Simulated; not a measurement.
Reactions of `[NH2][AlH2]`.

Gas-phase electronic energies from the program, PBE0-D4/def2-TZVP geometries. CCSD(T)/CBS adds triple-zeta CCSD(T) − MP2 to the extrapolated MP2 energy (def2 sets, frozen cores). This one scheme is used for every species, atoms too. Open shells (•) are unrestricted, without spin–orbit coupling. Spin–orbit coupling would lower the free atoms: a little for F. def2 core potentials past Kr. Bonds to Sn, Te are less sure, by a few kJ/mol each and by 10 to 20 or more in all where they break to atoms, as the def2 sets lack core-valence functions. Each species was taken in one conformer, which may not be the lowest.

Q: Order these by ΔE at CCSD(T)/CBS, lowest first. (An estimate is asked.)
A. `[NH2][AlH2]` + `CO[SiH2]C#N` → `CO[SiH2][AlH2]` + `N#CN`
B. `[NH2][AlH2]` + `C=N` → `C=[N][AlH2]` + NH₃
C. `[NH2][AlH2]` + `[OH]`• → `[NH2][AlH]`• + H₂O
D. `[NH2][AlH2]` + `C[SiH2][TeH]` → `[NH2][AlH][SiH2][TeH]` + CH₄
E. `[NH2][AlH2]` + `N[SiH]([SiH3])Cl` → `[NH2][AlH][SiH]([SiH3])Cl` + NH₃
F. `[NH2][AlH2]` + `[CH3][SnH2][CH]=O` → `[NH2][AlH][CH]=O` + `[CH3][SnH3]`
G. `[NH2][AlH2]` + F• → `[NH2][AlH]`• + H–F

A: G (-2.25 eV), C (-1.56 eV), D (-0.22 eV), F (-0.06 eV), B (+0.20 eV), E (+0.50 eV), A (+2.13 eV).

Largest T1 diagnostic: 0.015, for `[NH2][AlH][CH]=O`.

Wall-clock times of runs on species here (2 to 12 atoms): PBE0-D4/def2-TZVP relaxation (19 runs), 0.76 s to 2.4 min each; PBE0-D4/def2-TZVP vibrational analysis (16 runs), 0.8 s to 3.5 min each. They ran on 2 to 4 threads of various AMD EPYC, Arm Neoverse and Intel Xeon processors (where recorded). Some hosts were shared with other jobs. The program was a development build.
